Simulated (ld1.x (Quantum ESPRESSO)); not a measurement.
# Before and after: TM potential for polonium

```json
{
 "Element": "polonium (Po)",
 "Generator": "ld1.x (Quantum ESPRESSO) 7.5",
 "Type": "norm-conserving Troullier–Martins (Kleinman–Bylander form)",
 "Functional": "PBE",
 "Relativity": "non-relativistic",
 "Frozen core": "[Xe] 4f14 5d10",
 "Valence charge": "6",
 "Reference configuration": "6s2 6p4",
 "Partial waves": "6p (bound): rc 2.00 bohr; 6s (bound): rc 1.90 bohr",
 "Local potential": "the s channel",
 "Core correction": "none"
}
```

Change: wave 6s (bound): rc 1.90 bohr becomes 6s (bound): rc 2.80 bohr.

Cutoffs: the cutoffs (Ry, on a coarse ladder) from which the occupation-weighted sum of valence levels, in a spherical-Bessel basis at the reference potential, stays within 10 and 1 mRy of its value at 400 Ry; they do not see the model core or the augmentation charge, which bear on the density cutoff. Errors are all-electron minus pseudo energies relative to the spin-unpolarised reference configuration.

Question: How do hardness, ghosts and transferability respond?

Answer: The potential gets neither clearly harder nor softer (25 Ry and 50 Ry → 25 Ry and 50 Ry); the p channel sets the loose cutoff, while the largest relative change is in s, which becomes softer; of the 7 tests that both files solve, the error grows in 1 and shrinks in 5 by more than 15 % and 0.3 meV (median size 16.1 → 0.9 meV); neither file shows a bound ghost.

| quantity | base | changed |
| --- | --- | --- |
| cutoff, loose | 25 Ry | 25 Ry |
| cutoff, tight | 50 Ry | 50 Ry |
| loose cutoff by channel (10 mRy a level) | p 10 Ry, s 18 Ry | p 10 Ry, s 8 Ry |
| bound ghosts | none | none |
| error for 6s2 6p3, meV [ΔE 9.30 eV] | -2.7 | +0.2 |
| error for 6s2 6p2, meV [ΔE 26.21 eV] | -16 | +0.2 |
| error for 6s2 6p1, meV [ΔE 51.41 eV] | -41 | +7.7 |
| error for 6s1 6p5, meV [ΔE 7.49 eV] | +5.1 | -1.1 |
| error for 6s2 6p0, meV [ΔE 85.41 eV] | -33 | +76 |
| error for 6s0 6p6, meV [ΔE 15.12 eV] | +23 | -0.9 |
| error for 6s2 6p4.3, meV [ΔE -1.43 eV] | -0.1 | +0.1 |

Time and hardware: of two timed runs behind this, the shorter needed 0.95 s of wall time and the longer 0.99 s, on one thread (processor not recorded).
